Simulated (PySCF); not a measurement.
Ranking problems on computed properties.

All species are isolated and taken at one optimised geometry, non-relativistic unless stated. Electronic properties by PySCF.

Dipoles, sizes and rotational constants follow the conformer. The torsions of the flexible species, by atom-mapped SMILES:
- `[CH3:1][P@:2](=[O:3])([OH:4])[c:5]1[cH:6][cH:7][cH:8][c:9]([F:10])[cH:11]1`: C1–P2–C5–C6 -114°, H–O4–P2–C1 138°
- `[CH3:1][c:2]1[cH:3][cH:4][cH:5][c:6](-[n:7]2[cH:8][n:9][n:10][cH:11]2)[cH:12]1`: C5–C6–N7–C8 146°
- `[SiH3:1][NH:2][c:3]1[cH:4][c:5]2[s:6][cH:7][cH:8][c:9]2[o:10]1`: Si1–N2–C3–C4 180°
- `[CH3:1][S:2][c:3]1[cH:4][n:5][c:6]([CH3:7])[n:8][n:9]1`: C1–S2–C3–C4 180°
- `[cH:1]1[cH:2][cH:3][c:4]2[c:5]([cH:6]1)[n:7][n:8][n:9]2[CH:10]1[CH2:11][CH2:12]1`: N8–N9–C10–C11 -33°
- `[CH3:1][C:2]([CH3:3])([CH2:4][F:5])[CH2:6][CH2:7][C:8]([F:9])([F:10])[F:11]`: C1–C2–C4–F5 -172°, C1–C2–C6–C7 180°, C2–C6–C7–C8 -177°, C6–C7–C8–F9 -179°
- `[CH3:1][N:2]([CH3:3])[C:4](=[O:5])[C@@H:6]1[CH:7]=[C:8]1[F:9]`: C1–N2–C4–O5 177°, N2–C4–C6–C7 178°
- `[CH:1]#[C:2][c:3]1[cH:4][cH:5][cH:6][p:7][c:8]1[N:9]([CH3:10])[CH3:11]`: P7–C8–N9–C10 136°

The conformers of `FC(F)(F)CN1[SiH2]CC[SiH2]1`, `C=NC1=C(C)CS(=O)(=O)C1` and `FC([SiH3])=C=PC1=CCCC1` aren't listed.

(1) Rank by dipole moment, highest first (PBE0/pcSseg-1 at GFN2-xTB geometries).
A. `CC(C)(CF)CCC(F)(F)F`
B. `CSC1=NN=C(C)N=C1`
C. `[SiH3]Nc1cc2sccc2o1`
D. `O=[P@@](C)(O)c1cccc(c1)F`
E. `C1=CC=C2C(=C1)N=NN2C1CC1`
F. `CN(C)C(=O)[C@@H]1C=C1F`
G. `Cc1cccc(-n2cnnc2)c1`

(2) Give the two extremes of that set in atomic units.

(3) Rank by smallest rotational constant, lowest first (GFN2-xTB).
A. `CSc1cnc(C)nn1`
B. `CN(C)C(=O)[C@@H]1C=C1F`
C. `c1ccc2c(c1)nnn2C1CC1`
D. `[SiH3]NC1=CC2=C(C=CS2)O1`

(4) By how much do the two ends of that ranking differ?

(5) Rank by HOMO energy, highest first (PBE0/pcSseg-1 at GFN2-xTB geometries).
A. `CC(C)(CF)CCC(F)(F)F`
B. `C#Cc1cccpc1N(C)C`
C. `CN(C)C(=O)[C@@H]1C=C1F`
D. `C[P@](=O)(O)c1cccc(F)c1`
E. `c1ccc2c(c1)nnn2C1CC1`
F. `C=NC1=C(C)CS(=O)(=O)C1`
G. `FC(F)(F)CN1[SiH2]CC[SiH2]1`
H. `[SiH3]Nc1cc2sccc2o1`

(6) Rank by HOMO–LUMO gap, highest first (PBE0/pcSseg-1 at GFN2-xTB geometries).
A. `CC(C)(CF)CCC(F)(F)F`
B. `p1cccc(c1N(C)C)C#C`
C. `O[P@@](=O)(C)c1cccc(c1)F`
D. `CSc1cnc(C)nn1`
E. `CN(C)C(=O)[C@@H]1C=C1F`
F. `CC1=CC(N2C=NN=C2)=CC=C1`
G. `FC([SiH3])=C=PC1=CCCC1`

(7) Give the two extremes of that set in kcal/mol.

Answers

(1) G (6.65 D), E (3.99 D), F (3.51 D), A (3.34 D), C (1.98 D), D (1.42 D), B (0.97 D).

(2) `CSc1cnc(C)nn1`: 0.38 au; `Cc1cccc(-n2cnnc2)c1`: 2.62 au.

(3) D (0.463 GHz), C (0.557 GHz), A (0.712 GHz), B (0.897 GHz).

(4) By 0.434 GHz, between `CN(C)C(=O)[C@@H]1C=C1F` and `[SiH3]Nc1cc2sccc2o1`.

(5) H (-5.32 eV), B (-5.87 eV), E (-6.78 eV), C (-6.92 eV), G (-7.22 eV), F (-7.34 eV), D (-7.62 eV), A (-9.12 eV).

(6) A (10.19 eV), E (7.17 eV), C (6.42 eV), F (6.02 eV), D (4.88 eV), G (4.77 eV), B (4.40 eV).

(7) `C#Cc1cccpc1N(C)C`: 102 kcal/mol; `CC(C)(CF)CCC(F)(F)F`: 235 kcal/mol.

Run times: 11 timed runs behind this (PBE0/pcSseg-1 NMR shielding; inputs of 16 to 23 atoms) needed 38 s to 2.5 min of wall time each (median 56 s), on one thread of various Arm Neoverse and Intel Xeon processors (where recorded). Some hosts were shared, so the times are rough.
